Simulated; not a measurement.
Reactions of CHF2GeN, SMILES `N#[C][GeH]([F])[F]`.

Computed with an electronic-structure code on PBE0-D4/def2-TZVP structures; ΔE is electronic, products minus reactants. CCSD(T)/CBS is the MP2 limit (def2-TZVPP, def2-QZVPP) plus CCSD(T) − MP2 in def2-TZVPP, frozen cores. This one scheme is used for every species, atoms too. DFT in def2-TZVPP. No spin–orbit coupling; open shells (•) take unrestricted orbitals. Spin–orbit coupling would lower the free atoms: a little for F. Bonds to Ge are less sure, by a few kJ/mol each and by 10 to 20 or more in all where they break to atoms, as the def2 sets lack core-valence functions. Scalar relativity is left out up to krypton. Each species was taken in one conformer, which may not be the lowest.

| reaction | HF/CBS(def2) (kJ/mol) | PBE-D4 (kJ/mol) | CCSD(T)/CBS(def2) (kJ/mol) |
| --- | --- | --- | --- |
| `N#[C][GeH]([F])[F]` + `F[C](F)F`• → `N#[C][Ge]([F])[F]`• + trifluoromethane | -64 | -95 | -83 |
| `N#[C][GeH]([F])[F]` + `NC(O)O[SiH3]` → `[OH][GeH]([F])[F]` + `N#CC(N)O[SiH3]` | -43 | -46 | -44 |
| `N#[C][GeH]([F])[F]` + H₂ → `[F][GeH2][F]` + `C#N` | -29 | -13 | -14 |
| `N#[C][GeH]([F])[F]` → F• + `N#[C][GeH][F]`• | 392 | 542 | 559 |
| `N#[C][GeH]([F])[F]` → `N#[C][Ge]([F])[F]`• + H• | 308 | 354 | 396 |
| `N#[C][GeH]([F])[F]` + H–F → `[F][GeH]([F])[F]` + `C#N` | -80 | -61 | -59 |
| `N#[C][GeH]([F])[F]` + silanol → `[F][GeH]([F])[O][SiH3]` + `C#N` | -69 | -48 | -59 |
| `N#[C][GeH]([F])[F]` + CH₃OH → `C[O][GeH]([F])[F]` + `C#N` | -49 | -41 | -47 |

Largest T1 diagnostic: 0.018, for `N#[C][GeH][F]`•.

Wall times of runs on species here (2 to 12 atoms): PBE-D4/def2-TZVPP single point (17 runs), 0.1 to 4.8 s each; PBE0-D4/def2-TZVP vibrational analysis (14 runs), 0.15 s to 3.4 min each. They ran on 2 to 4 threads of various AMD EPYC and Arm Neoverse processors (where recorded). Some hosts were shared with other jobs. The program was a development build.
